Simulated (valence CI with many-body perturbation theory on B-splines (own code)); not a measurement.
Values are calculated unless marked as measured or tabulated.
**Basis-set convergence for Lr80+**

Method: configuration interaction combined with many-body perturbation theory (CI+MBPT): five valence electrons over a frozen Dirac-Fock core [Ar], radial functions for each j: 7 s, 7 p, 8 d, 6 f, 4 g, 1 h, with the one-electron correlation potential Σ1 (screened to all orders), the two-electron term Σ2, the three-electron term Σ3, Breit, model QED; selected single and double excitations, second order for the rest (own B-spline code, finite nucleus).

The last digits are not significant, and no measured levels were compared; by estimate large intervals hold to a few tenths of a per cent, small ones and those within an open d or f shell to about a per cent. The list stops below the first excitations out of the core. Only levels of the ground parity were solved; by the run's estimate the other parity begins above the list, which can be wrong where configurations are misplaced.

The reference run has the lowest level (3d3/2^4 3d5/2) J=5/2 and an ionisation energy of 10918.9 eV. Its largest variational space holds 20000 state functions.

Levels are named by their leading jj configuration (3d3/2^4 stands for four electrons in 3d with j = 3/2), which in mixed levels can hold well under half, so a name can repeat and another be missing. Letters in brackets count levels of one name in rising energy.

Changed runs:
A. basis 6 s, 6 p, 5 d, 5 f, 1 g
B. basis 5 s, 5 p, 4 d, 4 f

Excitation energies of the reference run in cm⁻¹, and shifts in cm⁻¹:

```
                      Level  Reference       A      B
(3d3/2^3 3d5/2^2) J=5/2 [a]    2569360    -383   -737
   (3d3/2^3 3d5/2^2) J=11/2    2683890     +57   +207
(3d3/2^3 3d5/2^2) J=7/2 [a]    2690840    -240    -39
(3d3/2^3 3d5/2^2) J=3/2 [a]    2731280    -133    +32
    (3d3/2^3 3d5/2^2) J=9/2    2773930    -0.8   +615
(3d3/2^3 3d5/2^2) J=5/2 [b]    2836370    -135   +800
(3d3/2^3 3d5/2^2) J=7/2 [b]    2883420    -155   +780
    (3d3/2^3 3d5/2^2) J=1/2    2919670    -9.2  +1105
(3d3/2^3 3d5/2^2) J=3/2 [b]    3146200    +146  +1611
     Ionisation energy (eV)    10918.9  -0.095  -0.21
```

Run times: 3 timed runs behind this took 25 to 51 s of wall time each, on one thread of Arm Neoverse N1. The hosts were shared with other jobs.
